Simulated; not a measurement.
`[CH3][GeH2][C]#CF` + H₂ → `FC#[C][GeH3]` + CH₄ at 298.15 K and 1 bar (hydrogenolysis of a Ge–C bond).

Program: an electronic-structure code. Geometries: PBE0-D4/def2-TZVP. ΔE: electronic, gas phase. CBS: MP2 limit from def2 TZ/QZ plus the TZ coupled-cluster correction, frozen cores. This one scheme is used for every species. For Ge outer-core shells are correlated without core-valence functions, which leaves a few kJ/mol of doubt a bond. Scalar relativity is left out up to krypton.

```csv
species,CCSD(T)/CBS energy (Eh),H − E (kJ/mol),S (J/(mol·K))
`[CH3][GeH2][C]#CF`,-2292.97901,191.0,353.7
H₂,-1.17544,35.1,130.4
`FC#[C][GeH3]`,-2253.70460,109.8,304.6
CH₄,-40.46206,127.4,186.2
```

H − E and S are ideal-gas, rigid-rotor, harmonic terms from PBE0-D4/def2-TZVP. For small species the MP2-based limit differs from directly extrapolated CCSD(T) by up to some mEh (0.8 for H₂); such offsets cancel only in part. 1 Eh = 2625.50 kJ/mol, R = 8.31446 J/(mol·K).

Question: By hand: ΔE, ΔH, ΔS and ΔG.

Answer: ΔE = (-2253.70460) + (-40.46206) − (-2292.97901) − (-1.17544) = -0.01221 Eh = -32.1 kJ/mol. Δ(H − E) = 109.8 + 127.4 − 191.0 − 35.1 = 11.1, so ΔH = -21.0 kJ/mol. ΔS = 304.6 + 186.2 − 353.7 − 130.4 = 6.7 J/(mol·K). ΔG = -21.0 − 298.15 × (6.7)/1000 = -23.0 kJ/mol.

Question: By hand: the equilibrium constant, and the temperature at which ΔG would vanish if ΔH and ΔS stayed fixed.

Answer: log₁₀ K = −ΔG/(RT ln 10) = 4.0. ΔH and −TΔS have one sign here, so there is no such temperature.

The number of gas molecules stays the same, so ΔS is small and ΔH decides. A doubt of 5 kJ/mol in ΔE shifts log₁₀ K by 0.9 here. These are equilibria of isolated gas molecules and say nothing of rates. Largest T1 diagnostic: 0.013 (customary marks: 0.02 for closed shells, 0.045 for open ones).

Wall-clock times of runs on species here (2 to 10 atoms): PBE0-D4/def2-TZVP relaxation (4 runs), 0.15 to 13 s each; PBE0-D4/def2-TZVP vibrational analysis (4 runs), 0.15 to 80 s each. They ran on 2 to 4 threads of Intel Xeon 6975P-C (where recorded). Some hosts were shared, and the program was a development build.
